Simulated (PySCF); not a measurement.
A series of substituents X on one scaffold: HS-X. Gas-phase values, no solvent. One relaxed conformer stands for each flexible species; it need not be the lowest. Strings in code marks are SMILES.

All values below come from PBE-D3(BJ)/def2-TZVP // B3LYP-D3(BJ)/def2-TZVP (PySCF). All candidates: neutral, multiplicity 1. Excitations are Tamm–Dancoff values on a coarser integration grid. The basis has no diffuse functions, so Rydberg states are missing or too high.

| Property | Value |
|---|---|
| S1 excitation (TDA) | 5.10 eV |
| HOMO–LUMO gap | 4.85 eV |
| LUMO | -0.76 eV |

### Question
Say which member has these values.
A) `CNS` (C–N–S–H torsion 61°)
B) `CC(C)S` (C–C–S–H torsion 64°)
C) `CS(=O)(=O)S` (O–S–S–H torsion 30°)
D) `[SH][GeH3]`

### Answer
A, `CNS` (C–N–S–H torsion 61°). The others give `[SH][GeH3]`: 5.29 eV, 5.07 eV, -0.99 eV; `CS(=O)(=O)S` (O–S–S–H torsion 30°): 4.91 eV, 4.63 eV, -2.26 eV; `CC(C)S` (C–C–S–H torsion 64°): 5.22 eV, 5.06 eV, -0.41 eV
